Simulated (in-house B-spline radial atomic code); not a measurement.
Atomic self-consistent-field run: the uranium ion U⁸⁺. Method: Dirac-Kohn-Sham HSE06, spherical fractional occupations, Fermi nucleus of rms radius 5.8571 fm. Calculated with an all-electron radial atomic-structure program (B-spline basis).

Command:
```bash
python run_scf.py task.json out
```
Settings (nuclear radius in fm, mass in u):
```
Z                92
configuration    [Xe] 4f14 5d10 6s2 6p4
hamiltonian      dirac
method           hse06
spin_polarised   False
nucleus          fermi
rms_radius       5.8571
atomic_mass      238.05079
speed_of_light   137.035999084
```

Output (hartree, bohr):
```
 radial grid: 67 intervals, B-splines of order 8, outer radius 22.069 bohr

 iter        energy (Eh)    residual
    1      -28032.564449    1.57e+00
    2      -28045.687707    4.67e-01
    3      -28048.479760    1.22e-01
    4      -28048.666943    3.54e-02
    5      -28048.687779    1.30e-02
    6      -28048.690043    2.22e-03
    7      -28048.690131    3.34e-04
    8      -28048.690132    1.07e-05
    9      -28048.690132    3.36e-07

 total energy                    -28048.69013
 kinetic                           34294.3943
 electron-nucleus                 -71995.4908
 Hartree                           10124.5841
 exact exchange                     -114.1718
 exchange-correlation               -358.0061

 first-order corrections (not in the total)
   Gaunt                            42.0613
   retardation                      -4.4361
   frequency dependence             -0.9959
   self-energy                      33.9227
   Uehling                          -8.4539
   Wichmann-Kroll                    0.4501
   recoil                            0.0368

 orbital      occ     eigenvalue          <r>       <r^2>       <1/r>       r_max    small
 1s1/2      2.000     -4261.2273    0.0136602 0.000262105     122.423    0.008131  1.27e-01
 2s1/2      2.000      -800.9016    0.0565479  0.00385995     30.9617     0.04857  3.00e-02
 2p1/2      2.000      -772.7647    0.0457852  0.00265899     30.9297     0.03466  3.02e-02
 2p3/2      4.000      -632.1086    0.0560026  0.00382322     22.7836     0.04358  2.55e-02
 3s1/2      2.000      -206.0085     0.147173   0.0249496     11.2733       0.137  1.03e-02
 3p1/2      2.000      -193.0887     0.138253   0.0224126     11.1832      0.1268  1.03e-02
 3p3/2      4.000      -160.5965     0.156612   0.0285254     9.03354      0.1445  8.90e-03
 3d3/2      4.000      -139.9406     0.135109   0.0214242     8.93078      0.1112  8.78e-03
 3d5/2      6.000      -133.3604     0.140534   0.0230513      8.4963      0.1159  8.44e-03
 4s1/2      2.000       -55.9195     0.319951    0.115686     4.82976       0.305  3.73e-03
 4p1/2      2.000       -50.0598     0.318264    0.115393     4.72125       0.301  3.63e-03
 4p3/2      4.000       -41.5575     0.354292    0.142595     3.98938      0.3351  3.12e-03
 4d3/2      4.000       -32.1572     0.351155    0.142104     3.80731       0.323  2.91e-03
 4d5/2      6.000       -30.5896     0.362009    0.150788     3.65523      0.3329  2.78e-03
 5s1/2      2.000       -15.6205     0.666692    0.496444     2.14151      0.6343  1.20e-03
 5p1/2      2.000       -13.3094     0.692651    0.538078     2.03339      0.6524  1.11e-03
 5p3/2      4.000       -11.2775     0.767426    0.659814     1.76928      0.7221  9.36e-04
 4f5/2      6.000       -18.2350     0.351463    0.144648     3.38537      0.2835  2.43e-03
 4f7/2      8.000       -17.8275     0.356829    0.148946     3.32826      0.2878  2.38e-03
 5d3/2      4.000        -7.8165     0.850714    0.818458     1.56127      0.7779  7.57e-04
 5d5/2      6.000        -7.5046     0.875805    0.867028     1.50701      0.8005  7.20e-04
 6s1/2      2.000        -5.3403      1.36927     2.07889    0.981716       1.303  3.53e-04
 6p1/2      1.333        -4.5296      1.47373       2.412    0.904306       1.394  3.08e-04
 6p3/2      2.667        -4.0615      1.61582     2.89493    0.808361       1.536  2.63e-04
```

Cost of the run: 6.7 s on 1 thread of Arm Neoverse V1, on a shared host.

For the Dirac Hamiltonian the kinetic term is c α·p + (β - 1)c².

Caution: exact exchange at fractional occupations of open shells leaves self-interaction of up to several eV.
